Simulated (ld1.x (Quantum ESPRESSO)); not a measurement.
**Debugging a pseudopotential input (silver, ld1.x (Quantum ESPRESSO) 7.5)**

Command:

```bash
ld1.x < Ag.in > Ag.out
```

Input:

```
&input
   title='Ag', zed=47., rel=1, dft='PBE', iswitch=3,
   config='[Kr] 4d10 5s1 5p0',
   nld=3, rlderiv=2.75, eminld=-3.0, emaxld=5.0, deld=0.02
 /
 &inputp
   pseudotype=2, tm=.false., rho0=0.001, lloc=-1, rcloc=0.05,
   nlcc=.false.,
   file_pseudopw='Ag.UPF', file_wfcaegen='ae.wfc', file_wfcncgen='nc.wfc', file_beta='beta', file_chi='chi'
 /
3
5S  1  0   1.00   0.00  2.15  2.15  0.0
5P  2  1   0.00   0.00  2.55  2.55  0.0
4D  3  2  10.00   0.00  1.65  1.65  0.0
 &test
   configts(1)='4d10 5s1 5p0'
 /
```

Output (end):

```
     4 0     4S 1( 2.00)        -6.9861        -3.4931       -95.0511
     4 1     4P 1( 6.00)        -4.3046        -2.1523       -58.5668
     3 2     3D 1(10.00)       -26.3476       -13.1738      -358.4778
     4 2     4D 1(10.00)        -0.5471        -0.2735        -7.4433
     5 0     5S 1( 1.00)        -0.3237        -0.1619        -4.4046
     5 1     5P 1( 0.00)        -0.0541        -0.0271        -0.7367

     final scf error:  5.8E-15 reached in  29 iterations

     Etot =  -10632.075544 Ry,   -5316.037772 Ha, -144656.757108 eV

     Ekin =   11045.682223 Ry,    5522.841111 Ha,  150284.162659 eV
     Encl =  -25700.050737 Ry,  -12850.025369 Ha, -349667.003579 eV
     Eh   =    4320.465290 Ry,    2160.232645 Ha,   58782.924888 eV
     Exc  =    -298.172319 Ry,    -149.086160 Ha,   -4056.841075 eV

     normalization and overlap integrals

     s(1S/1S) =  1.000000  <r> =   0.0311  <r2> =    0.0013  r(max) =   0.0202
     s(2S/2S) =  1.000000  <r> =   0.1349  <r2> =    0.0215  r(max) =   0.1136
     s(2P/2P) =  1.000000  <r> =   0.1177  <r2> =    0.0169  r(max) =   0.0907
     s(3S/3S) =  1.000000  <r> =   0.3685  <r2> =    0.1553  r(max) =   0.3328
     s(3P/3P) =  1.000000  <r> =   0.3676  <r2> =    0.1569  r(max) =   0.3246
     s(4S/4S) =  1.000000  <r> =   0.9120  <r2> =    0.9431  r(max) =   0.8186
     s(4P/4P) =  1.000000  <r> =   1.0010  <r2> =    1.1499  r(max) =   0.8714
     s(3D/3D) =  1.000000  <r> =   0.3458  <r2> =    0.1425  r(max) =   0.2725
     s(4D/4D) =  1.000000  <r> =   1.4179  <r2> =    2.5077  r(max) =   1.0381
     s(5S/5S) =  1.000000  <r> =   3.1661  <r2> =   11.7172  r(max) =   2.4902
     s(5P/5P) =  1.000000  <r> =   5.3534  <r2> =   35.0967  r(max) =   3.8569

     ------------------------ End of All-electron run ------------------------

     --------------------- Generating NC pseudopotential ---------------------

      Generating local potential from pseudized AE potential:
      Matching radius rcloc =   0.0500
     Message from routine find_qi:
     qmax not found

 %%%%%%%%%%%%%%%%%%%%%%%%%%%%%%%%%%%%%%%%%%%%%%%%%%%%%%%%%%%%%%%%%%%%%%%%%%%%%%
     Error in routine compute_potps (1):
     problems with find_qi
 %%%%%%%%%%%%%%%%%%%%%%%%%%%%%%%%%%%%%%%%%%%%%%%%%%%%%%%%%%%%%%%%%%%%%%%%%%%%%%

     stopping ...
```

**Question.** This input was made by a single change from one that runs to its end. What was changed?

**Answer.** The change: rcloc set to 0.05 bohr. The program stops during the generation: "compute_potps: problems with find_qi". Messages: qmax not found.

Time and hardware: of two timed runs behind this (1 unconverged or failed), the shorter lasted 0.14 s of wall time and the longer 3.1 s, on one thread (processor not recorded).
